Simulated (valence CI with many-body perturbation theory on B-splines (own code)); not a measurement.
Og²⁺: electric-dipole lines

Level of theory: relativistic CI+MBPT: six valence electrons over a frozen Dirac-Fock core [Rn] 5f14 6d10, a basis of 9 s, 9 p, 8 d, 6 f, 3 g, 1 h functions for each j, with the one-electron correlation potential Σ1 (screened to all orders), the two-electron term Σ2, the three-electron term Σ3, Breit, model QED; selected single and double excitations, second order for the rest, scaled by the run's own slope (own B-spline code, finite nucleus).

No measured spectrum was set against this ion. As an estimate, levels hold to about 250 cm⁻¹ or 0.2 % of their energy and the worst to 1 %, as in measured heavy ions of charge 2 to 7. Among the levels kept, up to 490 cm⁻¹ of a level comes from second order outside the variational space, and about a tenth of that is noise between levels of different J, which matters for small intervals. The start configuration was taken from a lighter ion of the sequence.

Lines 51 to 100 of 102 in falling wavelength, among levels below 15.835 eV, chosen from the strongest by gf and those to the six lowest levels. Wavelengths and rates use the calculated energies, so an error of 200 cm⁻¹ moves a line at 383.2 nm by 0.77 % and its rate by three times that or more. Electric multipoles are in the length gauge, E1 and E2 with the static RPA response of the core. Weak lines are less certain than strong ones. Lines between different terms over intervals too small for the method are left out, as are lines whose strength nearly cancels. The highest levels of a list are the least certain.

Levels are named by their leading jj configuration (3d3/2^4 stands for four electrons in 3d with j = 3/2), which in mixed levels can hold well under half, so a name can repeat and another be missing.

```csv
λ vac (nm),Upper,Lower,A (s⁻¹),S (a.u.) with core polarisation,S without
383.2,(6f7/2 7s^2 7p1/2^2 7p3/2) J=2,(7s^2 7p1/2^2 7p3/2 7d5/2) J=3,3.40e+05,4.72e-02,4.36e-02
380.2,(7s^2 7p1/2^2 7p3/2 8p1/2) J=1,(7s^2 7p1/2^2 7p3/2 8s) J=2,1.35e+08,1.10e+01,1.17e+01
376.2,(6f7/2 7s^2 7p1/2^2 7p3/2) J=3,(7s^2 7p1/2^2 7p3/2 7d5/2) J=2,1.34e+08,2.47e+01,2.67e+01
374.5,(7s^2 7p1/2^2 7p3/2 8p3/2) J=0,(7s^2 7p1/2^2 7p3/2 7d3/2) J=1,8.14e+06,2.11e-01,2.12e-01
374.2,(6f5/2 7s^2 7p1/2^2 7p3/2) J=1,(7s^2 7p1/2^2 7p3/2 7d5/2) J=2,3.60e+06,2.79e-01,3.10e-01
371.4,(7s^2 7p1/2^2 7p3/2 8p1/2) J=2,(7s^2 7p1/2^2 7p3/2 8s) J=2,8.39e+07,1.06e+01,1.13e+01
370.6,(7s^2 7p1/2^2 7p3/2 8p3/2) J=2,(7s^2 7p1/2^2 7p3/2 7d3/2) J=2,3.47e+05,4.35e-02,4.42e-02
369.7,(6f5/2 7s^2 7p1/2^2 7p3/2) J=4,(7s^2 7p1/2^2 7p3/2 7d5/2) J=4,3.24e+07,7.26e+00,7.93e+00
367.4,(6f5/2 7s^2 7p1/2^2 7p3/2) J=3,(7s^2 7p1/2^2 7p3/2 7d3/2) J=3,3.31e+07,5.67e+00,6.22e+00
347.5,(6f7/2 7s^2 7p1/2^2 7p3/2) J=5,(7s^2 7p1/2^2 7p3/2 7d5/2) J=4,2.24e+08,5.11e+01,5.57e+01
343.5,(6f5/2 7s^2 7p1/2^2 7p3/2) J=4,(7s^2 7p1/2^2 7p3/2 7d3/2) J=3,1.60e+08,2.89e+01,3.16e+01
339.8,(6f5/2 7s^2 7p1/2^2 7p3/2) J=3,(7s^2 7p1/2^2 7p3/2 7d3/2) J=2,1.68e+08,2.27e+01,2.50e+01
337.4,(6f7/2 7s^2 7p1/2^2 7p3/2) J=3,(7s^2 7p1/2^2 7p3/2 7d5/2) J=4,4.94e+06,6.55e-01,6.89e-01
336.5,(6f5/2 7s^2 7p1/2^2 7p3/2) J=2,(7s^2 7p1/2^2 7p3/2 7d3/2) J=1,1.21e+08,1.13e+01,1.24e+01
326.9,(6f5/2 7s^2 7p1/2^2 7p3/2) J=1,(7s^2 7p1/2^2 7p3/2 7d3/2) J=1,9.38e+07,4.85e+00,5.32e+00
325.6,(6f5/2 7s^2 7p1/2^2 7p3/2) J=1,(7s^2 7p1/2^2 7p3/2 7d3/2) J=0,1.03e+08,5.26e+00,5.79e+00
322.9,(6f5/2 7s^2 7p1/2^2 7p3/2) J=2,(7s^2 7p1/2^2 7p3/2 7d3/2) J=3,6.19e+06,5.14e-01,5.67e-01
318.1,(6f7/2 7s^2 7p1/2^2 7p3/2) J=2,(7s^2 7p1/2^2 7p3/2 7d5/2) J=2,4.35e+07,3.46e+00,3.71e+00
315.4,(6f7/2 7s^2 7p1/2^2 7p3/2) J=3,(7s^2 7p1/2^2 7p3/2 7d3/2) J=3,1.59e+07,1.72e+00,1.92e+00
305.0,(6f7/2 7s^2 7p1/2^2 7p3/2) J=4,(7s^2 7p1/2^2 7p3/2 7d5/2) J=4,4.42e+06,5.57e-01,6.00e-01
301.3,(6f5/2 7s^2 7p1/2^2 7p3/2) J=2,(7s^2 7p1/2^2 7p3/2 7d3/2) J=2,5.68e+07,3.83e+00,4.24e+00
294.8,(6f7/2 7s^2 7p1/2^2 7p3/2) J=3,(7s^2 7p1/2^2 7p3/2 7d3/2) J=2,1.58e+06,1.40e-01,1.54e-01
293.6,(6f5/2 7s^2 7p1/2^2 7p3/2) J=1,(7s^2 7p1/2^2 7p3/2 7d3/2) J=2,5.74e+06,2.15e-01,2.37e-01
287.0,(6f7/2 7s^2 7p1/2^2 7p3/2) J=4,(7s^2 7p1/2^2 7p3/2 7d3/2) J=3,1.93e+07,2.02e+00,2.23e+00
283.3,(6f7/2 7s^2 7p1/2^2 7p3/2) J=2,(7s^2 7p1/2^2 7p3/2 7d3/2) J=1,1.46e+06,8.19e-02,9.41e-02
273.5,(6f7/2 7s^2 7p1/2^2 7p3/2) J=2,(7s^2 7p1/2^2 7p3/2 7d3/2) J=3,3.88e+04,1.96e-03,2.63e-03
257.9,(6f7/2 7s^2 7p1/2^2 7p3/2) J=2,(7s^2 7p1/2^2 7p3/2 7d3/2) J=2,1.50e+07,6.34e-01,7.06e-01
247.6,(7s^2 7p1/2^2 7p3/2 8p3/2) J=1,(7s^2 7p1/2^2 7p3/2 8s) J=1,4.89e+08,1.10e+01,1.13e+01
238.0,(7s^2 7p1/2^2 7p3/2 8p3/2) J=2,(7s^2 7p1/2^2 7p3/2 8s) J=1,2.53e+08,8.41e+00,8.68e+00
232.4,(7s^2 7p1/2^2 7p3/2 8p3/2) J=3,(7s^2 7p1/2^2 7p3/2 8s) J=2,5.99e+08,2.60e+01,2.69e+01
231.0,(7s^2 7p1/2^2 7p3/2 8p3/2) J=1,(7s^2 7p1/2^2 7p3/2 8s) J=2,1.54e+08,2.80e+00,2.92e+00
222.7,(7s^2 7p1/2^2 7p3/2 8p3/2) J=2,(7s^2 7p1/2^2 7p3/2 8s) J=2,2.99e+08,8.15e+00,8.44e+00
221.2,(7s^2 7p1/2^2 7p3/2 8p3/2) J=0,(7s^2 7p1/2^2 7p3/2 8s) J=1,2.20e+08,1.18e+00,1.22e+00
211.2,(6f5/2 7s^2 7p1/2^2 7p3/2) J=3,(7s^2 7p1/2^2 7p3/2 8s) J=2,1.76e+05,5.72e-03,6.28e-03
207.4,(6f5/2 7s^2 7p1/2^2 7p3/2) J=2,(7s^2 7p1/2^2 7p3/2 8s) J=1,2.21e+06,4.88e-02,5.23e-02
203.7,(6f5/2 7s^2 7p1/2^2 7p3/2) J=1,(7s^2 7p1/2^2 7p3/2 8s) J=1,7.24e+06,9.06e-02,9.89e-02
195.7,(6f5/2 7s^2 7p1/2^2 7p3/2) J=2,(7s^2 7p1/2^2 7p3/2 8s) J=2,7.60e+06,1.40e-01,1.54e-01
192.9,(6f7/2 7s^2 7p1/2^2 7p3/2) J=3,(7s^2 7p1/2^2 7p3/2 8s) J=2,2.51e+07,6.23e-01,6.79e-01
192.4,(6f5/2 7s^2 7p1/2^2 7p3/2) J=1,(7s^2 7p1/2^2 7p3/2 8s) J=2,1.30e+05,1.37e-03,1.84e-03
185.9,(6f7/2 7s^2 7p1/2^2 7p3/2) J=2,(7s^2 7p1/2^2 7p3/2 8s) J=1,1.07e+08,1.69e+00,1.89e+00
176.4,(6f7/2 7s^2 7p1/2^2 7p3/2) J=2,(7s^2 7p1/2^2 7p3/2 8s) J=2,2.06e+05,2.79e-03,1.72e-03
164.5,(7s^2 7p1/2^2 7p3/2 8s) J=1,(7s^2 7p1/2^2 7p3/2^2) J=0,1.35e+08,8.88e-01,9.13e-01
147.5,(7s^2 7p1/2^2 7p3/2 8s) J=2,(7s^2 7p1/2^2 7p3/2^2) J=2,6.97e+08,5.52e+00,5.91e+00
141.5,(7s^2 7p1/2^2 7p3/2 8s) J=1,(7s^2 7p1/2^2 7p3/2^2) J=2,1.23e+09,5.16e+00,5.50e+00
126.1,(7s^2 7p1/2^2 7p3/2 7d3/2) J=1,(7s^2 7p1/2^2 7p3/2^2) J=0,6.98e+07,2.07e-01,2.42e-01
116.7,(7s^2 7p1/2^2 7p3/2 7d3/2) J=2,(7s^2 7p1/2^2 7p3/2^2) J=2,2.12e+07,8.31e-02,1.04e-01
113.7,(7s^2 7p1/2^2 7p3/2 7d3/2) J=3,(7s^2 7p1/2^2 7p3/2^2) J=2,1.65e+08,8.40e-01,9.75e-01
112.1,(7s^2 7p1/2^2 7p3/2 7d3/2) J=1,(7s^2 7p1/2^2 7p3/2^2) J=2,4.67e+08,9.76e-01,1.17e+00
109.4,(7s^2 7p1/2^2 7p3/2 7d5/2) J=1,(7s^2 7p1/2^2 7p3/2^2) J=0,3.43e+09,6.64e+00,7.66e+00
107.5,(7s^2 7p1/2^2 7p3/2 7d5/2) J=2,(7s^2 7p1/2^2 7p3/2^2) J=2,2.44e+09,7.47e+00,8.77e+00
```

Cost: the calculation behind this needed 21 min of wall time on one thread of Intel Xeon at 2.3 GHz. The host was shared with other jobs.
